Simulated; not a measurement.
The numbers below are computed, except where a source is named.
Ra V, 84 electrons, occupied as [Hg] 6p4. Code: a radial shooting solver on a logarithmic mesh with Libxc functionals. Model: scalar-relativistic Kohn-Sham, PBEsol, spin-polarised, spherical densities, finite nucleus; open shells are filled with parallel spins first (spin-orbit coupling, left out, can overturn this in heavy ions); Fermi nuclear charge, rms radius 5.7211 fm.

Radial electron density D(r) = 4 pi r^2 rho(r):

r (bohr),D(r) (e/bohr),spin D(r)
0.0005686,7.910,-0.0000311
0.0006567,9.730,-0.0000377
0.0007645,12.07,-0.0000460
0.0008829,14.76,-0.0000550
0.001028,18.18,-0.0000656
0.001187,22.05,-0.0000765
0.001371,26.62,-0.0000875
0.001596,32.30,-0.0000977
0.001843,38.55,-0.000104
0.002146,46.11,-0.000103
0.002478,54.19,-0.0000876
0.002885,63.62,-0.0000466
0.003332,73.24,0.0000318
0.003848,83.30,0.000172
0.004479,93.97,0.000423
0.005173,103.6,0.000813
0.006022,112.6,0.00146
0.006955,119.4,0.00241
0.008032,123.8,0.00381
0.00935,125.4,0.00596
0.0108,124.0,0.00884
0.01257,120.1,0.0130
0.01452,115.4,0.0181
0.01677,111.6,0.0243
0.01952,110.9,0.0317
0.02254,115.4,0.0388
0.02624,126.3,0.0447
0.03031,141.1,0.0470
0.03528,157.3,0.0437
0.04075,168.1,0.0340
0.04706,170.1,0.0192
0.05479,161.7,0.00300
0.06327,147.9,-0.00462
0.07366,136.3,0.00433
0.08507,135.6,0.0308
0.09824,145.8,0.0646
0.1144,159.3,0.0850
0.1321,161.4,0.0711
0.1538,145.0,0.0274
0.1776,119.2,-0.00263
0.2067,99.06,0.0242
0.2388,97.80,0.101
0.2757,108.3,0.162
0.321,113.9,0.133
0.3707,102.4,0.0378
0.4316,76.96,-0.000776
0.4984,53.75,0.117
0.5756,40.21,0.314
0.6701,34.93,0.395
0.7739,31.85,0.240
0.9009,26.25,0.000238
1.04,19.43,0.00259
1.202,13.50,0.376
1.399,9.394,0.996
1.616,6.994,1.45
1.881,5.009,1.50
2.172,3.252,1.18
2.529,1.696,0.683
2.92,0.7303,0.310
3.373,0.2460,0.107
3.926,0.05774,0.0252
4.534,0.01047,0.00452
5.279,0.001147,0.000478

D(r) has 4 maxima, at r = 0.00935, 0.0452, 0.126, 0.313 bohr, and minima at 0.0186, 0.0798, 0.224 bohr, inside which lie 1.86, 10.90, 30.09 electrons.

The run behind this needed 0.41 s (wall time) on one thread (processor not recorded).
